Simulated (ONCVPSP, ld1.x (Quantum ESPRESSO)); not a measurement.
## Pseudopotentials across the periodic table

Generated with ld1.x 7.5 (TM, RRKJ, ultrasoft, PAW), atompaw 4.2 or ONCVPSP 4.0.1. The cutoff is in Ry: for ld1.x and atompaw files where the sum of valence levels is converged to 10 mRy in a Bessel basis, for ONCV files where the hardest occupied wave has 1 mHa per electron of residual kinetic energy. The error is the largest all-electron minus pseudo excitation energy over each file’s own test configurations (ionisations up to +4, promotions, holes and added fractions of an electron), all of which were solved. The labels leave out finer settings (local radius, basis sizes, second energies), which also bear on the numbers. Spin-polarised tests are not counted. The rows are a selection from randomly drawn settings: files with unsolved tests, undetermined cutoffs or missed reference levels are left out.

A true bound ghost makes a file unfit for plane-wave use even where its test errors are small: the radial tests pick states by their node count and pass the ghost by.

```csv
element,potential,cutoff (Ry),largest error (meV),bound ghosts
C,"ONCV, PBE, scalar-relativistic, rc 0.85/2.80/2.40 (spd), local smoothed, core correction no, reference 2s2 2p2, qcut 7.2/4.4/4.7, projectors 1/2/2",39,+2542,p
Mg,"ONCV, PBE, fully relativistic, rc 1.40/1.25 (sp), local smoothed, core correction yes, reference 2s2 2p6 3s1.5, qcut 7.5/10.3, projectors 2/1",91,-52,none
Sc,"ONCV, PW91, scalar-relativistic, rc 1.80/1.70/1.55/1.85 (spdf), local smoothed, core correction yes, reference 3s2 3p6 3d1 4s1.5 4p0.5, qcut 6.7/6.8/10.1/5.7, projectors 2/2/2/2",72,-1.9,none
Ga,"ONCV, PBEsol, scalar-relativistic, rc 0.90/0.80/0.90 (spd), local smoothed, core correction yes, reference 3s2 3p6 3d10 4s1, qcut 17.6/20.9/15.3, projectors 3/2/1",250,-42,none
Ba,"ONCV, Wu-Cohen, fully relativistic, rc 2.70/2.40/4.00 (spd), local smoothed, core correction no, reference 5s2 5p6 5d0.5 6s1.5, qcut 3.4/7/3.2, projectors 2/1/1",26,+39,none
Po,"ONCV, PBEsol, fully relativistic, rc 1.55/1.55/1.75/1.35 (spdf), local smoothed, core correction no, reference 5s2 5p6 5d10 6s2 6p4, qcut 6.8/8.8/7/8, projectors 3/2/2/3",49,-871,"f7/2, f5/2"
At,"TM, PBEsol, scalar-relativistic, rc 1.30/2.25/1.30 (spd), local s, core correction yes, reference 5d10 6s1.5 6p5.5",140,-74,none
Ra,"ONCV, PBE, scalar-relativistic, rc 2.70/2.50/2.50 (spd), local d, core correction yes, reference 6s2 6p6 7s2, qcut 5/4.7/4, projectors 2/1/0",16,+17,none
Pa,"ONCV, LDA (Perdew-Wang 92), scalar-relativistic, rc 2.30/2.60/1.60/1.90 (spdf), local smoothed, core correction yes, reference 5d10 5f2 6s2 6p6 6d1 7s1.5 7p0.5, qcut 4.1/6.1/9.7/6.9, projectors 2/2/2/3",71,-9.3,"s, p, d"
```

(1) Fill in the row for At: ONCV, PBEsol, scalar-relativistic, rc 1.45/1.20/1.55 (spd), local smoothed, core correction yes, reference 5s2 5p6 5d10 6s2 6p5, qcut 10.1/13.1/8.7, projectors 2/2/2.

## Answers

(1) cutoff 117 Ry, largest error -25 meV, bound ghosts: none.

Run times: 10 timed runs behind this took 2.6 to 9.7 s of wall time each (median 5.3 s), on one thread (processor not recorded).
